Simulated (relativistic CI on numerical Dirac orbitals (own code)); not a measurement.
**U LXXV: q coefficients**

Method of calculation: Dirac-Coulomb-Breit CI, separate exchange-only KLI orbitals for each configuration, derivatives by finite differences, unscaled Slater integrals, QED left out (own radial code, finite nucleus).

CI space (outside the closed core [Ne]): 3s2 3p6, 3s2 3p5 3d, 3s 3p6 3d, 3p6 3d2, 3p5 3d3. Double excitations out of closed p, d and f shells are left out; levels of such configurations are missing from the list, as are those of other unlisted configurations, and high levels can miss mixing partners.

With x = (α/α₀)² − 1 an excitation energy changes as ω = ω₀ + qx; K = 2q/ω₀ is the relative enhancement. Terms are leading LS components, so labels can repeat.

Lowest level 3s2 3p6 1S_0.

```tsv
Level	ω₀ (cm⁻¹)	q (cm⁻¹)
3s2 3p5 3d 3P°_0	2565556	248700
3s2 3p5 3d 3P°_1	2698669	262200
3s2 3p5 3d 3F°_3	2720204	231500
3s2 3p5 3d 3D°_2	2770101	244600
3s2 3p5 3d 3F°_4	4373900	2.02e+06
3s2 3p5 3d 1D°_2	4437092	2.034e+06
3s2 3p5 3d 3D°_3	4554253	2.035e+06
3s2 3p5 3d 1P°_1	4870411	2.064e+06
3s2 3p5 3d 3F°_2	10831752	1.163e+07
3s2 3p5 3d 3D°_1	11233579	1.171e+07
3s2 3p5 3d 3P°_2	12583701	1.345e+07
3s2 3p5 3d 3F°_3	12636458	1.345e+07
3s 3p6 3d 3D_1	13452977	1.248e+07
3s 3p6 3d 3D_2	13531133	1.25e+07
3s 3p6 3d 3D_3	15181013	1.428e+07
3s 3p6 3d 1D_2	15333653	1.432e+07
3p6 3d2 3F_2	27086072	2.499e+07
3p6 3d2 3P_0	27361009	2.503e+07
3p6 3d2 3F_3	28772345	2.679e+07
3p6 3d2 3P_2	28890032	2.679e+07
3p6 3d2 1G_4	28922559	2.678e+07
3p6 3d2 3P_1	28952172	2.681e+07
3p5 3d3 3D°_2	29688547	2.523e+07
```

At this charge energies of transitions that change n are usually good to better than 1 %, and those within a shell (Δn = 0) to a few per cent.

(1) Which transition from the lowest level has the largest |K|?

Answers

(1) 3s2 3p5 3d 3F°_2 at 10831752 cm⁻¹, K = 2.15.
